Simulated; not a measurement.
Reaction (ligand exchange at a B–F bond): `COB(O)F` + H₂S → `COB(O)S` + H–F

Calculated with an electronic-structure code (gas phase, PBE0-D4/def2-TZVP geometries, no zero-point term in ΔE). CCSD(T)/CBS adds triple-zeta CCSD(T) − MP2 to the extrapolated MP2 energy (def2 sets, frozen cores). This one scheme is used for every species. Functionals use def2-TZVPP. B3LYP here is the variant with VWN-RPA as its local correlation; programs differ in this. Each species was taken in one conformer, which may not be the lowest.

`COB(O)F`:

Z-matrix (Å, degrees):
```
C
O 1 1.414
H 1 1.092 2 108.7
H 1 1.092 2 108.8 3 -118.3
H 1 1.091 2 111.8 3 120.8
B 2 1.344 1 122.2 3 -121.5
F 6 1.336 2 117.4 1 -180.0
O 6 1.361 2 122.7 1 0.0
H 8 0.959 6 112.6 2 180.0
```

H₂S:

```xyz
3

S     0.561    0.138    0.223
H    -0.508    0.871   -0.123
H    -0.054   -1.009   -0.100
```

`COB(O)S`:

Z-matrix (Å, degrees):
```
C
O 1 1.412
H 1 1.089 2 107.7
H 1 1.094 2 111.1 3 -119.3
H 1 1.094 2 111.1 3 119.3
B 2 1.358 1 122.2 3 -179.8
S 6 1.826 2 121.2 1 0.0
O 6 1.360 2 119.4 1 -180.0
H 7 1.341 6 94.3 2 180.0
H 8 0.962 6 111.4 2 0.0
```

H–F:

Z-matrix (Å, degrees):
```
F
H 1 0.920
```

```
             level  ΔE (kcal/mol)  difference from CCSD(T)/CBS
            PBE-D4           16.6                         -1.3
         r2SCAN-D4           19.2                          1.3
           PBE0-D4           17.6                         -0.3
          B3LYP-D4           19.9                          2.0
           ωB97X-V           19.5                          1.6
           ωB97M-V           19.7                          1.8
            B2PLYP           20.5                          2.6
               PBE           17.8                         -0.1
            r2SCAN           19.5                          1.6
              PBE0           18.6                          0.7
             B3LYP           21.9                          4.0
     HF/def2-TZVPP           26.0                          8.1
    MP2/def2-TZVPP           17.1                         -0.8
SCS-MP2/def2-TZVPP           19.1                          1.2
   CCSD/def2-TZVPP           20.3                          2.4
CCSD(T)/def2-TZVPP           19.0                          1.1
     HF/def2-QZVPP           26.2                          8.3
    MP2/def2-QZVPP           16.6                         -1.3
SCS-MP2/def2-QZVPP           18.5                          0.6
      HF/CBS(def2)           26.2                          8.3
     MP2/CBS(def2)           16.0                         -1.9
    CCSD/CBS(def2)           19.2                          1.3
       CCSD(T)/CBS           17.9                            0
```

Largest T1 diagnostic among the species: 0.012.

In def2-TZVPP, CCSD(T) changes the Hartree–Fock value by −7.0 kcal/mol (the triples alone add −1.3 kcal/mol) and MP2 changes it by −8.8 kcal/mol. From PBE to PBE0 (25 % exact exchange), in def2-TZVPP and without D4, ΔE moves by +0.8 kcal/mol.

CCSD(T)/CBS has its own doubt, a few kJ/mol and more with outer-core shells, so smaller differences from it don't rank the levels.

Wall times of runs on species here (2 to 10 atoms): B97M-V/def2-TZVPP single point (3 runs), 0.45 to 16 s each; PBE0-D4/def2-TZVPP single point (4 runs), 0.15 to 6 s each; r2SCAN-D4/def2-TZVPP single point (4 runs), 0.45 to 9.5 s each; wB97X-V/def2-TZVPP single point (4 runs), 0.4 to 13 s each; wB97M-V/def2-TZVPP single point (4 runs), 0.55 to 18 s each; MP2/def2-QZVPP single point, 39 s. They ran on 2 threads of AMD EPYC 7R13 (where recorded). Some hosts were shared, so the times are rough. The program was a development build.
